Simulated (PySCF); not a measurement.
The aim was a calculation of H5PSi, charge +1, doublet, at a GFN2-xTB geometry (a state made from the parent by changing its charge; the spin is typed, not shown lowest) with PBE0/cc-pVDZ (PySCF).

Here is a job for PySCF.
```python
from pyscf import gto, scf, dft

mol = gto.Mole()
mol.atom = '''
    Si   -1.19553190    0.13092631    0.11594985
    P     1.14738417   -0.11087790   -0.17090010
    H    -1.66185324   -0.91776619   -0.78486695
    H    -1.35575298    1.51775643   -0.30773847
    H    -1.30606733   -0.13546430    1.55078051
    H     1.79188379   -1.32956783   -0.01463819
    H     2.05847381    0.69524216    0.49666658
'''
mol.basis = 'cc-pvdz'
mol.charge = 1
mol.spin = 1
mol.verbose = 4
mol.build()

mf = dft.UKS(mol)
mf.xc = 'pbe0'
mf.grids.level = 0
mf.kernel()
mf.analyze()
```

The log (banner, timings and long lists left out):

```
PySCF version 2.14.0

[INPUT] verbose = 4
[INPUT] num. atoms = 7
[INPUT] num. electrons = 33
[INPUT] charge = 1
[INPUT] spin (= nelec alpha-beta = 2S) = 1
[INPUT] symmetry False subgroup None
[INPUT] Mole.unit = angstrom
[INPUT] Symbol           X                Y                Z      unit          X                Y                Z       unit  Magmom
[...]
nuclear repulsion = 87.6322958167703
number of shells = 25
number of NR pGTOs = 117
number of NR cGTOs = 61
basis = cc-pvdz
ecp = {}

******** <class 'pyscf.dft.uks.UKS'> ********
method = UKS
initial guess = minao
damping factor = 0
level_shift factor = 0
DIIS = <class 'pyscf.scf.diis.CDIIS'>
diis_start_cycle = 1
diis_space = 8
diis_damp = 0
SCF conv_tol = 1e-09
SCF conv_tol_grad = None
SCF max_cycles = 50
direct_scf = True
direct_scf_tol = 1e-13
number electrons alpha = 17  beta = 16
XC library pyscf.dft.libxc version 7.1.2
    S. Lehtola, C. Steigemann, M. J. T. Oliveira, and M. A. L. Marques,  SoftwareX 7, 1–5 (2018)
XC functionals = pbe0
    C. Adamo and V. Barone,  J. Chem. Phys. 110, 6158 (1999)
    M. Ernzerhof and G. E. Scuseria,  J. Chem. Phys. 110, 5029 (1999)
radial grids:
    Treutler-Ahlrichs [JCP 102, 346 (1995); DOI:10.1063/1.469408] (M4) radial grids

becke partition: Becke, JCP 88, 2547 (1988); DOI:10.1063/1.454033
pruning grids: <function nwchem_prune>
grids dens level: 0
symmetrized grids: False
atomic radii adjust function: <function treutler_atomic_radii_adjust>
small_rho_cutoff = 0
Set gradient conv threshold to 3.16228e-05
tot grids = 6352
init E= -633.359274968232

cycle= 1 E= -633.219442503981  delta_E= 0.14  |g|= 0.149  |ddm|= 1.34
cycle= 2 E= -633.232561736879  delta_E= -0.0131  |g|= 0.0953  |ddm|= 0.323
cycle= 3 E= -633.239336274957  delta_E= -0.00677  |g|= 0.0138  |ddm|= 0.117
cycle= 4 E= -633.239507752604  delta_E= -0.000171  |g|= 0.00385  |ddm|= 0.0185
cycle= 5 E= -633.239526487402  delta_E= -1.87e-05  |g|= 0.00105  |ddm|= 0.0063
cycle= 6 E= -633.23952808381  delta_E= -1.6e-06  |g|= 0.000406  |ddm|= 0.00207
cycle= 7 E= -633.239528340756  delta_E= -2.57e-07  |g|= 0.000143  |ddm|= 0.000772
cycle= 8 E= -633.239528376228  delta_E= -3.55e-08  |g|= 2.6e-05  |ddm|= 0.000335
cycle= 9 E= -633.239528377263  delta_E= -1.04e-09  |g|= 1.17e-05  |ddm|= 6.15e-05
cycle= 10 E= -633.239528377415  delta_E= -1.52e-10  |g|= 2.09e-06  |ddm|= 1.8e-05
Extra cycle  E= -633.239528377428  delta_E= -1.25e-11  |g|= 9.9e-07  |ddm|= 4.48e-06
[...]
converged SCF energy = -633.239528377428  <S^2> = 0.75467842  2S+1 = 2.004673
Total Energy =                        -633.239528377427632
[...]
spin_pop of  1 P 4s       -0.00056
spin_pop of  1 P 2px       0.00000
spin_pop of  1 P 2py       0.00000
spin_pop of  1 P 2pz       0.00008
spin_pop of  1 P 3px       0.06507
spin_pop of  1 P 3py       0.05997
spin_pop of  1 P 3pz       0.81183
spin_pop of  1 P 4px      -0.00019
spin_pop of  1 P 4py      -0.00016
spin_pop of  1 P 4pz       0.00054
spin_pop of  1 P 3dxy      0.00030
spin_pop of  1 P 3dyz     -0.00048
spin_pop of  1 P 3dz^2    -0.00152
spin_pop of  1 P 3dxz     -0.00014
spin_pop of  1 P 3dx2-y2   -0.00040
spin_pop of  2 H 1s       -0.00158
spin_pop of  2 H 2s        0.00002
spin_pop of  2 H 2px       0.00001
spin_pop of  2 H 2py      -0.00002
spin_pop of  2 H 2pz       0.00000
spin_pop of  3 H 1s       -0.00089
spin_pop of  3 H 2s        0.00003
spin_pop of  3 H 2px       0.00001
spin_pop of  3 H 2py      -0.00001
spin_pop of  3 H 2pz       0.00001
spin_pop of  4 H 1s        0.03704
spin_pop of  4 H 2s        0.00009
spin_pop of  4 H 2px      -0.00001
spin_pop of  4 H 2py       0.00002
spin_pop of  4 H 2pz       0.00028
spin_pop of  5 H 1s       -0.01686
spin_pop of  5 H 2s        0.00017
spin_pop of  5 H 2px      -0.00003
spin_pop of  5 H 2py      -0.00027
spin_pop of  5 H 2pz       0.00007
spin_pop of  6 H 1s       -0.01695
spin_pop of  6 H 2s        0.00017
spin_pop of  6 H 2px      -0.00007
spin_pop of  6 H 2py      -0.00000
spin_pop of  6 H 2pz      -0.00016
 ** Mulliken Spin Density (per atom)  **
spin density of  0 Si =     -0.00052
spin density of  1 P =      0.99943
spin density of  2 H =     -0.00156
spin density of  3 H =     -0.00086
spin density of  4 H =      0.03742
spin density of  5 H =     -0.01692
spin density of  6 H =     -0.01701
 ** Mulliken pop alpha/beta on meta-lowdin orthogonal AOs **
 ** Mulliken pop       alpha | beta **
In total            17.00000 | 16.00000
 ** Mulliken atomic charges   ( Nelec_alpha | Nelec_beta ) **
charge of  0Si =      0.48698  (     6.75625      6.75677 )
charge of  1P =      0.33355  (     7.83294      6.83351 )
charge of  2H =     -0.00939  (     0.50392      0.50548 )
charge of  3H =     -0.00912  (     0.50413      0.50499 )
charge of  4H =     -0.00660  (     0.52201      0.48459 )
charge of  5H =      0.10250  (     0.44029      0.45721 )
charge of  6H =      0.10210  (     0.44045      0.45745 )

WARN: System has nonzero charge 1; the dipole moment is origin-dependent.
Location of origin: [0. 0. 0.]

Dipole moment(X, Y, Z, Debye):  1.03135, -0.20520,  0.27493
```

Task: Diagnose this run.

Result: grids.level = 0 is too coarse. The run ends without an error, but with the wrong result: -633.23953 Eh against -633.24939 Eh for the correct input (6.19 kcal/mol). Signs: electrons on the grid 32.999 in place of 33.000. Mend: leave the default.
```diff
 mf.xc = 'pbe0'
-mf.grids.level = 0
 mf.kernel()
```
